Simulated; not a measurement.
`B[SiH](F)BO` + `[SH][InH2]` → `B[SiH](F)[S][InH2]` + `BO` at 700 K and 1 bar (cleavage of the Si–B bond).

Program: an electronic-structure code. Geometries: PBE0-D4/def2-TZVP. ΔE: electronic, gas phase. CBS: MP2 limit from def2 TZ/QZ plus the TZ coupled-cluster correction, frozen cores. This one scheme is used for every species. def2 core potentials past Kr. For In outer-core shells are correlated without core-valence functions, which leaves a few kJ/mol of doubt a bond. Each species was taken in one conformer, which may not be the lowest. Close contacts that the SMILES don't draw, and that count in the energies: S···B 2.09 Å in `B[SiH](F)[S][InH2]`.

```csv
species,CCSD(T)/CBS energy (Eh),H − E (kJ/mol),S (J/(mol·K))
`B[SiH](F)BO`,-516.69666,237.8,480.6
`[SH][InH2]`,-589.39884,100.6,355.5
`B[SiH](F)[S][InH2]`,-1004.34611,214.9,513.2
`BO`,-101.80414,126.4,277.4
```

H − E and S are ideal-gas, rigid-rotor, harmonic terms from PBE0-D4/def2-TZVP, for one conformer and one mirror image of each species. 1 Eh = 2625.50 kJ/mol, R = 8.31446 J/(mol·K).

Q: By hand: ΔE, ΔH, ΔS and ΔG.

A: ΔE = (-1004.34611) + (-101.80414) − (-516.69666) − (-589.39884) = -0.05475 Eh = -143.7 kJ/mol. Δ(H − E) = 214.9 + 126.4 − 237.8 − 100.6 = 2.9, so ΔH = -140.8 kJ/mol. ΔS = 513.2 + 277.4 − 480.6 − 355.5 = -45.5 J/(mol·K). ΔG = -140.8 − 700 × (-45.5)/1000 = -109.0 kJ/mol.

Q: By hand: the equilibrium constant, and the temperature at which ΔG would vanish if ΔH and ΔS stayed fixed.

A: log₁₀ K = −ΔG/(RT ln 10) = 8.1. ΔG = 0 at ΔH/ΔS = 3095 K, far beyond where these terms or the molecules hold.

ΔH outweighs TΔS. A doubt of 5 kJ/mol in ΔE shifts log₁₀ K by 0.4 here. Other conformers and mirror images would add mixing entropy, several J/(mol·K) or more a flexible species. Modes under 60 cm⁻¹, often nearly free rotors, make the harmonic entropy too high. These are equilibria of isolated gas molecules and say nothing of rates. Largest T1 diagnostic: 0.015 (customary marks: 0.02 for closed shells, 0.045 for open ones).

Wall times of runs on species here (5 to 10 atoms): PBE0-D4/def2-TZVP relaxation (4 runs), 3.9 s to 1.7 min each; PBE0-D4/def2-TZVP vibrational analysis (4 runs), 13 s to 3.6 min each. They ran on 2 to 4 threads of Arm Neoverse V2 or Intel Xeon Platinum 8175M (where recorded). Some hosts were shared, so the times are rough. The program was a development build.
